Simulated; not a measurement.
Input (MP2/def2-TZVP):

Input:
```yaml
crystal:
  periodic: [false, false, false]
  atoms:
    - {symbol: K, position_ang: [-0.00000000, -0.00000000, -0.65261744]}
    - {symbol: O, position_ang: [0.00000000, 0.00000000, 1.54996642]}
basis:
  gaussian:
    orbitals: def2-TZVP
magnetization: {spin_polarized: true, initial_magnetization: 1}
correlation: {method: mp2, electrons: outside_noble_gas}
relax: {f_tol: 0.003, max_steps: 100}
```

Output:

```
Functional definition: HF
these checks for a lower state are left out or cut short: cluster_reference
integrals: 0.02 GiB planned
556 factors; integrals over basis functions are off by at most 4.1e-4 eV
mean field: 0.13 GiB planned
mean field evaluation 1: about -18338.2682 eV, gradient 2.3e1 eV
mean field evaluation 2: about -18338.2686 eV, gradient 2.3e1 eV
mean field evaluation 4: about -18340.5007 eV, gradient 1.3e0 eV
mean field evaluation 8: about -18340.5131 eV, gradient 2.4e-4 eV
mean field evaluation 16: about -18340.4147 eV, gradient 4.4e-2 eV
mean field evaluation 32: about -18340.4199 eV, gradient 9.8e-1 eV
mean field evaluation 64: about -18337.4837 eV, gradient 3.3e0 eV
mean field -18340.51307619 eV, -674.0014239037 hartree, gradient 9.6e-7 eV, S^2 0.762200; 10 other end points of the search recorded, 0 dependent functions left out
10 core orbitals not correlated, not the lowest: weight in the atoms' cores, before any rotation towards them, 0.567 or more for the frozen orbitals, at most 0.433 for the correlated occupied ones
reference -18340.51307619 eV, -674.0014239037 hartree; 4, 3 occupied and 50, 51 virtual orbitals, 556 factors
densities: 0.11 GiB planned
second order -5.57482174 eV of doubles, -0.00000000 eV of singles
the calculation of the forces begins
relax step   1: F+E_penalty+E_count = -18346.08789792 eV  Δ(F+E_penalty+E_count) = +0.000e0 eV  max|allowed force component| = 4.818e-1 eV/Å  Δτ_max = 0.0000 Å  (341 SCF iters, accepted)
these checks for a lower state are left out or cut short: starts, cluster_reference, orbital_swaps, neighbouring_geometries, increment
integrals: 0.02 GiB planned
556 factors; integrals over basis functions are off by at most 4.7e-4 eV
mean field: 0.13 GiB planned
mean field evaluation 96: about -18340.5164 eV, gradient 1.7e-6 eV
mean field -18340.51640417 eV, -674.0015462047 hartree, gradient 1.7e-6 eV, S^2 0.762187; 0 other end points of the search recorded, 0 dependent functions left out
10 core orbitals not correlated, not the lowest: weight in the atoms' cores, before any rotation towards them, 0.539 or more for the frozen orbitals, at most 0.461 for the correlated occupied ones
reference -18340.51640417 eV, -674.0015462047 hartree; 4, 3 occupied and 50, 51 virtual orbitals, 556 factors
densities: 0.11 GiB planned
second order -5.58545228 eV of doubles, -0.00000000 eV of singles
the calculation of the forces begins
relax step   2: F+E_penalty+E_count = -18346.10185645 eV  Δ(F+E_penalty+E_count) = -1.396e-2 eV  max|allowed force component| = 4.064e-2 eV/Å  Δτ_max = 0.0275 Å  (34 SCF iters, accepted)
these checks for a lower state are left out or cut short: starts, cluster_reference, orbital_swaps, neighbouring_geometries, increment
integrals: 0.02 GiB planned
556 factors; integrals over basis functions are off by at most 4.8e-4 eV
mean field: 0.13 GiB planned
mean field -18340.51547262 eV, -674.0015119710 hartree, gradient 2.2e-6 eV, S^2 0.762185; 0 other end points of the search recorded, 0 dependent functions left out
10 core orbitals not correlated, not the lowest: weight in the atoms' cores, before any rotation towards them, 0.535 or more for the frozen orbitals, at most 0.464 for the correlated occupied ones
reference -18340.51547262 eV, -674.0015119710 hartree; 4, 3 occupied and 50, 51 virtual orbitals, 556 factors
densities: 0.11 GiB planned
second order -5.58649973 eV of doubles, -0.00000000 eV of singles
the calculation of the forces begins
relax step   3: F+E_penalty+E_count = -18346.10197236 eV  Δ(F+E_penalty+E_count) = -1.159e-4 eV  max|allowed force component| = 3.754e-4 eV/Å  Δτ_max = 0.0029 Å  (31 SCF iters, accepted)
these checks for a lower state are left out or cut short: cluster_reference
integrals: 0.02 GiB planned
556 factors; integrals over basis functions are off by at most 4.8e-4 eV
mean field: 0.13 GiB planned
mean field evaluation 128: about -18340.4848 eV, gradient 2.3e-4 eV
mean field evaluation 160: about -18340.5082 eV, gradient 7.5e-1 eV
mean field evaluation 192: about -18337.8416 eV, gradient 2.1e-6 eV
mean field evaluation 224: about -18340.5155 eV, gradient 1.8e-6 eV
mean field -18340.51547262 eV, -674.0015119710 hartree, gradient 2.2e-6 eV, S^2 0.762185; 12 other end points of the search recorded, 0 dependent functions left out
10 core orbitals not correlated, not the lowest: weight in the atoms' cores, before any rotation towards them, 0.535 or more for the frozen orbitals, at most 0.464 for the correlated occupied ones
reference -18340.51547262 eV, -674.0015119710 hartree; 4, 3 occupied and 50, 51 virtual orbitals, 556 factors
densities: 0.11 GiB planned
second order -5.58649973 eV of doubles, -0.00000000 eV of singles
the calculation of the forces begins
Total energy: -18346.10197236 eV, -674.2068120495 hartree
Atom 0 at     0.000000     0.000000    -0.683049 Å, force    -0.000000    -0.000000     0.000375 eV/Å
Atom 1 at    -0.000000    -0.000000     1.580398 Å, force     0.000000     0.000000    -0.000375 eV/Å
Dipole moment:    -0.000000     0.000000    -1.873410 e Å
Checks for a lower state left out: cluster_reference
```
